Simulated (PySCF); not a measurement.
Cm⁹⁴⁺ (curium, charge +94): Hartree-Fock from Schrödinger to Dirac-Coulomb-Breit

Occupied: 1s1/2. Hartree-Fock calculated with PySCF 2.14 in an uncontracted even-tempered set (18 s from 33 bohr⁻², ratio 2.3; 16 p from 40 bohr⁻², ratio 2.3), Gaussian nucleus throughout. NR is non-relativistic, sf-X2C the spin-free one-electron X2C Hamiltonian, X2C adds the bare one-electron spin-orbit term, X2C-SNSO screens it by Boettger's factors, DC is four-component Dirac-Coulomb, and the Gaunt and Breit terms are added at first order (total energies over the DC spinors, levels after relaxing the spinors in that mean field). QED terms are absent. Levels marked empty are virtual spinors of this ion.

```tsv
Hamiltonian	E (hartree)
NR	-9154.7752
sf-X2C	-10651.1340
X2C	-10651.1340
X2C-SNSO	-10651.1340
DC	-10659.0186
DC+Gaunt	-10644.9923
DC+Breit	-10644.9923
```

| level (eV) | NR | sf-X2C | X2C | X2C-SNSO | DC | DC+Gaunt | DC+Breit |
| --- | --- | --- | --- | --- | --- | --- | --- |
| 1s1/2 | -123743.9 | -143781.4 | -143781.4 | -143781.4 | -143994.5 | -143615.2 | -143615.2 |
| 2s1/2 (empty) | -30312.6 | -36560.9 | -36560.9 | -36560.9 | -36589.9 | -36544.0 | -36549.8 |
| 2p1/2 (empty) | -30133.2 | -32361.7 | -36342.1 | -36285.2 | -36282.1 | -36187.4 | -36198.8 |
| 2p3/2 (empty) | -30133.2 | -32361.7 | -31036.1 | -31048.5 | -31062.5 | -31022.6 | -31034.2 |
| 3s1/2 (empty) | -13426.9 | -15568.9 | -15568.9 | -15568.9 | -15577.1 | -15564.6 | -15566.3 |

**Question.** How large are the two-electron picture-change error of X2C and the Breit correction in the total energy?

**Answer.** X2C-1e lies 7.8847 hartree above Dirac-Coulomb; Gaunt adds 14.0264 and the full Breit term 14.0264 hartree.

| interval (eV) | X2C | X2C-SNSO | DC | DC+Gaunt | DC+Breit |
| --- | --- | --- | --- | --- | --- |
| 2p3/2 − 2p1/2 | 5306 | 5237 | 5220 | 5165 | 5165 |

Weight of the small component: 1s1/2 0.142, 2s1/2 0.0358, 2p1/2 0.0358, 2p3/2 0.0305, 3s1/2 0.0153.

Koopmans' value for the highest occupied level at DC+Breit: 143615.2 eV, against an ionisation energy of 143311 ± 4 eV (theoretical estimate listed by NIST; NIST Atomic Spectra Database, ionization energies); the former lacks relaxation, correlation, QED and recoil.

The whole ladder took 130 s of wall time on 1 thread of Neoverse-N1 (shared host), launched as `OMP_NUM_THREADS=1 python relrun2.py TASK.json OUT` (a driver that calls PySCF for each Hamiltonian).
